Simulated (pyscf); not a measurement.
H₂B–SiH₃ → H₂B–SiH₃ (concerted two-bond exchange; singlet surface; B–H, H–Si broken, B–H, H–Si formed). PySCF, gas phase, ωB97X-D3(BJ)/def2-SVP geometries. MP2 and CC: frozen core, UHF for open shells. ΔMP2 is the change of the MP2 total energy from the triple- to the quadruple-zeta basis. Energies in eV from the reactant's lowest minimum found.

```csv
level,barrier,reaction energy
ωB97X-D3(BJ)/def2-TZVP,0.84,0.00
PBE/def2-TZVP,0.46,0.00
B3LYP-D3(BJ)/def2-TZVP,0.73,0.00
M06-2X/def2-TZVP,0.74,0.00
MP2/def2-QZVPP,0.79,0.00
CCSD(T)/def2-TZVPP,[?],0.00
CCSD(T)/def2-TZVPP + ΔMP2(QZVPP),[?],0.00
```

Task: Fill in the missing entries.

Result: 
- CCSD(T)/def2-TZVPP, barrier: 0.82
- CCSD(T)/def2-TZVPP + ΔMP2(QZVPP), barrier: 0.82

Of the functionals in the table, ωB97X-D3(BJ) is closest to CCSD(T)/def2-TZVPP + ΔMP2(QZVPP) in the barrier (0.02 eV apart) and PBE least close (0.36 eV); that level has limits of its own. On the reactant side the descent ends in a hydrogen-bridged isomer (Si–H–B), 0.21 eV over the lowest minimum found and 0.63 eV under the saddle at ωB97X-D3(BJ). On the product side the descent ends in the equivalent hydrogen-bridged isomer, 0.21 eV over the lowest minimum found and 0.63 eV under the saddle at ωB97X-D3(BJ). What is counted as formed (B–H) is already present as a longer contact in the bridged isomer on the reactant side; reaching that isomer from the lowest minimum is a step of its own. What is counted as broken (B–H) persists as a longer contact in the bridged isomer on the product side; opening that bridge is a step of its own. One saddle was located; it need not be the lowest between these sides. The CCSD(T) − MP2 part came from the unnamed code, without density fitting, on the same reference.
